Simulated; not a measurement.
Values are calculated unless marked as measured or tabulated.
The californium ion Cf+, configuration [Rn] 5f10 7d1 (not the ground configuration).

Code: a radial shooting solver on a logarithmic mesh with Libxc functionals. Model: scalar-relativistic Kohn-Sham, LDA (Slater exchange, Perdew-Wang correlation), spin-polarised, spherical densities, finite nucleus; open shells are filled with parallel spins first (spin-orbit coupling, left out, can overturn this in heavy ions); Fermi nuclear charge, rms radius 5.84 fm (estimated from 0.836 A^(1/3) + 0.57 fm).

Energy parts (Ry):
| part | energy |
|---|---|
| total | -65793.2446 |
| kinetic | 79500.5604 |
| electron-nucleus | -168479.9562 |
| Hartree | 24214.1369 |
| exchange-correlation | -1027.9857 |

Orbitals (lengths in bohr, moments of r in powers of bohr; r(max) is where P^2 peaks; r(90%) holds 90 % of the orbital's charge):
orbital  occ.  eigenvalue (Ry)    r(max)  r(90%)
1s down     1        -9951.607  0.007219  0.0231
1s up       1        -9951.607  0.007219  0.0231
2s up       1        -1908.042   0.04373  0.0815
2s down     1        -1908.039   0.04373  0.0815
2p up       3        -1548.877   0.03807  0.0809
2p down     3        -1548.875   0.03807  0.0809
3s up       1        -491.8945    0.1243   0.198
3s down     1        -491.8581    0.1243   0.198
3p up       3        -393.6347    0.1287   0.210
3p down     3        -393.5965    0.1287   0.210
3d up       5        -316.2595    0.1055   0.198
3d down     5        -316.2283    0.1055   0.198
4s up       1        -130.2773    0.2759   0.413
4s down     1        -130.2503    0.2759   0.413
4p up       3        -98.24903    0.2979   0.453
4p down     3        -98.22392    0.2980   0.453
4d up       5        -68.81864    0.3004   0.479
4d down     5        -68.79096    0.3004   0.479
4f up       7        -38.65698    0.2574   0.485
4f down     7        -38.61857    0.2575   0.485
5s up       1        -30.31232    0.5634   0.831
5s down     1        -30.19687    0.5630   0.830
5p up       3        -20.08499    0.6296   0.948
5p down     3        -19.94257    0.6290   0.947
5d up       5        -10.12094    0.7043    1.12
5d down     5         -9.95793    0.7032    1.12
6s up       1         -4.97008     1.185    1.85
6s down     1         -4.82447     1.188    1.86
6p up       3         -2.59782     1.440    2.38
6p down     3         -2.49170     1.449    2.41
5f up       7         -1.13547    0.8724    1.90
5f down     3         -0.98141    0.8724    1.96
7d up       1         -0.26340     7.231    10.9
7d down     0         -0.22904     7.458    11.5

The highest occupied level is 7d up at -3.584 eV. The spin density at the nucleus is -14.38 e/bohr^3 (1s -0.01, 2s -3.13, 3s -13.15, 4s 9.44, 5s -48.52, 6s 40.99). The electron density at the nucleus is 1.144e+07 e/bohr^3 (large components only). The density falls to 0.001 e/bohr^3 at r = 3.58 bohr. Spin moment in Bohr magnetons: 5. Summed over all electrons, <r^2> = 120.0 bohr^2, which gives a Langevin (diamagnetic) susceptibility term of -95 x 10^-6 cm^3/mol.

The run behind this needed 0.37 s of wall time on one thread (processor not recorded).
